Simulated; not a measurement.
He+, configuration 2s1 (not the ground configuration). Method: non-relativistic Kohn-Sham, PBE, spin-unpolarised, spherical densities, point nucleus; without spin polarisation the odd electron is poorly described; computed with a radial shooting solver on a logarithmic mesh with Libxc functionals.

Normalised radial functions P(r) = r R(r), r in bohr:

r	2s
0.0442	0.0805
0.05355	0.0956
0.06489	0.1131
0.07862	0.1331
0.0945	0.1545
0.1145	0.1792
0.1387	0.2057
0.1681	0.2332
0.2037	0.2601
0.2448	0.2833
0.2967	0.3018
0.3595	0.3103
0.4356	0.3037
0.5236	0.2781
0.6344	0.2256
0.7686	0.1428
0.9314	0.0287
1.128	-0.1123
1.356	-0.2630
1.644	-0.4207
1.991	-0.5483
2.413	-0.6182
2.9	-0.6103
3.514	-0.5226
4.258	-0.3847
5.16	-0.2406
6.252	-0.1242
7.515	-0.0530
9.106	-0.0167

2s: eigenvalue -10.561 eV, 1 radial node at r = 0.971 bohr, <r> = 2.98 bohr, 90 % of the charge inside 4.52 bohr.

Timing: the calculation behind this needed 0.02 s of wall time on one thread (processor not recorded).
